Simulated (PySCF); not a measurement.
Input of a run (PBE0-D3(BJ)/def2-SVP geometry optimisation, gas phase, def2 core potentials past Kr (PySCF 2.14.0)), started from GFN2-xTB:
```
{"job": {"xc": "PBE0", "basis": "def2-SVP", "d3": "d3bj", "grid": 1, "maxiter": 30, "shake": 0.03, "kind": "geom"}, "charge": -1, "multiplicity": 1}
W      0.064770    -0.238130    -0.330020
P     -0.032180     0.003120     2.246900
H      0.901810     0.954540     2.483550
H     -0.905920     0.958870     2.483500
C      0.008170    -0.227200    -2.346650
O      0.011410    -0.223900    -3.479430
C      2.017790    -0.165770    -0.216010
O      3.177150    -0.135030    -0.081170
C     -1.989260    -0.140670    -0.184680
O     -3.135480    -0.148760    -0.075890
C     -0.022460     1.804770    -0.032580
O      0.020180     2.925250     0.274790
C     -0.084910    -2.118120    -0.376520
O     -0.050510    -3.292800    -0.322550
```

Output (energies in Eh, forces in Eh/bohr):
```
step   0  E = -975.18818083  max force = 0.101599
step   1  E = -975.21613877  max force = 0.043574
step   2  E = -975.22443170  max force = 0.009067
step   3  E = -975.22509357  max force = 0.003298
step   4  E = -975.22526090  max force = 0.001384
step   5  E = -975.22527976  max force = 0.000504
step   6  E = -975.22528797  max force = 0.000361
optimisation converged
```

Q: Summarise the run.

A: The energy falls by 97.4 kJ/mol over 7 energy and gradient evaluations, the largest force component goes from 0.1016 to 3.6e-04 Eh/bohr, and the atoms move by 0.143 Å rms after alignment. The bond that changes most is W1–C13 (ends: tungsten bonded to 5 C and P; carbon bonded to O and W), which lengthens by 0.164 Å. Bonds longer at the end by more than 0.005 Å: 6 of 13; shorter: 6. Among the angles that change most is P2–W1–C13, from 96.6° to 88.2°. The energy never rose by more than 1e-6 Eh on the way. The first step brought 75 % of the lowering.

Q: What are the final bond lengths?

A: W1–P2 2.678 Å, W1–C5 1.994 Å, W1–C7 2.050 Å, W1–C9 2.049 Å, W1–C11 2.051 Å, W1–C13 2.050 Å, P2–H3 1.437 Å, P2–H4 1.437 Å, C5–O6 1.163 Å, C7–O8 1.154 Å, C9–O10 1.154 Å, C11–O12 1.153 Å, C13–O14 1.153 Å. Numbering counts from 1 in the input's order; the species is [W(PH2)(CO)5]-, `[O+]#[C-]->[W-]([PH2])(<-[C-]#[O+])(<-[C-]#[O+])(<-[C-]#[O+])<-[C-]#[O+]`.

The run used 200 basis functions and 62 SCF cycles in all.

No frequency check. The geometry's basis has no diffuse functions, a weakness for an anion.

The PBE0-D3(BJ)/def2-SVP geometry optimisation behind this (14 atoms in its input) needed 3.7 min (wall time) on one thread of Arm Neoverse V1, with a peak memory of 0.96 GiB. The host was shared with other jobs, which can slow a run.
